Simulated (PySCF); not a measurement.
Compound: C5H11O2PS.
Geometry (GFN2-xTB, Å), atoms numbered from 1 in this order:
```xyz
20
C5H11O2PS angstrom
O      1.667   -0.156   -0.969
P      0.683   -0.138    0.124
C      1.444   -0.747    1.701
O      2.093   -1.947    1.398
C     -0.034    1.528    0.438
C     -0.776    1.945   -0.820
S     -2.263    0.933   -1.089
C     -1.471   -0.669   -1.434
C     -0.770   -1.216   -0.204
H      2.146    0.015    2.076
H      0.701   -0.958    2.472
H      2.610   -1.806    0.591
H     -0.700    1.522    1.301
H      0.799    2.212    0.627
H     -0.133    1.840   -1.696
H     -1.132    2.974   -0.755
H     -2.276   -1.325   -1.767
H     -0.760   -0.524   -2.250
H     -0.389   -2.224   -0.398
H     -1.444   -1.246    0.651
```

NICS = −σ at a ghost point: NICS(0) at the centroid of the ring atoms, NICS(1) 1 Å to either side along the normal of their mean plane, zz for the tensor component along that normal. Level: GIAO PBE0/pcSseg-1 (PySCF, non-relativistic, gas phase) on the GFN2-xTB geometry, one conformer.

Ring bond lengths (Å), with Mayer bond orders in brackets: P2–C5 1.841 (0.90), C5–C6 1.519 (1.00), C6–S7 1.819 (1.00), S7–C8 1.820 (1.00), C8–C9 1.518 (1.00), C9–P2 1.839 (0.90).

Q: Give the NICS values of each ring in ppm.

A: 
```csv
ring,type,NICS(0),"NICS(1), two faces","NICS(1)zz, two faces",rms pucker (Å),"centre to ring atoms, mean (Å)"
P2–C5–C6–S7–C8–C9,6-membered ring with P and S; formal bonds all single,-2.2,-2.2 / -1.6,4.6 / 5.4,0.32,1.63
```

Q: What can be read from them?

A: 
- P2–C5–C6–S7–C8–C9: mean NICS(1)zz 5.0 ppm, deshielded. P2, C5, C6, C8, C9 have four or more neighbours; no verdict on aromaticity is drawn.

Q: At the first NICS(1) probe listed for ring P2–C5–C6–S7–C8–C9, 1 Å off the ring, how large is the induced field along the normal in 9.4 T applied along it?

A: NICSzz × B0 = 4.6 ppm × 9.4 T = 43 μT, along the applied field.

Q: List the ring angles and the Hirshfeld charges of the ring atoms.

A: 
- P2–C5–C6–S7–C8–C9: P2 104.7° (+0.423 e), C5 107.3° (-0.120 e), C6 111.7° (-0.071 e), S7 99.3° (-0.011 e), C8 111.4° (-0.071 e), C9 107.3° (-0.120 e); sum 641.7° against 720° for a flat convex ring.

Q: What are the shieldings of the ring atoms and their hydrogens in the same run (means over atoms taken as equivalent)?

A: 
| atoms | environment | σ isotropic (ppm) | principal values of the symmetric part, first atom (ppm) |
| --- | --- | --- | --- |
| P2 | phosphoryl phosphorus | 308.7 | 227.1, 234.6, 464.5 |
| C5 (×2) | sp3 carbon bound to phosphorus | 152.9 | 144.8, 150.6, 162.8 |
| C6 (×2) | sp3 carbon bound to sulfur | 155.8 | 144.0, 148.3, 176.1 |
| S7 | sulfide sulfur | 475.8 | 369.7, 468.1, 589.6 |
| H13 (×2) | methylene hydrogen | 30.29 | 27.1, 29.0, 34.7 |
| H14 (×2) | methylene hydrogen | 29.55 | 25.3, 27.9, 36.4 |
| H15 (×2) | methylene hydrogen | 28.19 | 24.2, 27.2, 33.0 |
| H16 (×2) | methylene hydrogen | 29.06 | 22.7, 27.1, 37.5 |

Timing: the PBE0/pcSseg-1 NMR shielding run behind this (20 atoms in its input) took 82 s of wall time on one thread of Arm Neoverse N1, with a peak memory of 0.93 GiB. The machine was shared with other jobs.
